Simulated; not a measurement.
Values are calculated unless marked as measured or tabulated.
All-electron atom: the actinium ion Ac4+ in [Xe] 4f14 5d10 6s1.5 6p5 7s0.5 (fractional occupations, a model configuration). Code: a radial shooting solver on a logarithmic mesh with Libxc functionals. Model: scalar-relativistic Kohn-Sham, exchange-only PBE, spin-polarised, spherical densities, point nucleus; open shells are filled with parallel spins first (spin-orbit coupling, left out, can overturn this in heavy ions).

Normalised radial functions P(r) = r R(r), r in bohr:

r	5d down	6s up	6d up
0.001674	0.0001	0.0814	0.0000
0.002663	0.0003	0.1031	0.0001
0.004235	0.0010	0.1206	0.0004
0.006736	0.0032	0.1208	0.0012
0.0108	0.0108	0.0817	0.0040
0.01717	0.0337	-0.0135	0.0126
0.02731	0.0951	-0.1409	0.0355
0.04344	0.2272	-0.1778	0.0847
0.06909	0.4064	0.0241	0.1511
0.1099	0.4040	0.2627	0.1487
0.1762	-0.1149	-0.0340	-0.0467
0.2802	-0.6479	-0.3592	-0.2375
0.4456	-0.0343	0.2937	0.0162
0.7087	1.0629	0.3611	0.3756
1.127	0.9679	-0.7383	0.0303
1.807	0.2751	-0.8223	-0.6391
2.874	0.0220	-0.2005	-0.6286
4.571	0.0003	-0.0094	-0.1863
7.269	0.0000	0.0000	-0.0110

5d down: eigenvalue -116.37 eV, 2 radial nodes at r = 0.163, 0.452 bohr, <r> = 0.955 bohr, 90 % of the charge inside 1.39 bohr. 6s up: eigenvalue -75.959 eV, 5 radial nodes at r = 0.0163, 0.0666, 0.171, 0.379, 0.834 bohr, <r> = 1.56 bohr, 90 % of the charge inside 2.20 bohr. 6d up (empty): eigenvalue -31.508 eV, 3 radial nodes at r = 0.162, 0.438, 1.15 bohr, <r> = 2.51 bohr, 90 % of the charge inside 3.61 bohr.

Run time: the calculation behind this took 0.27 s (wall time) on one thread (processor not recorded).
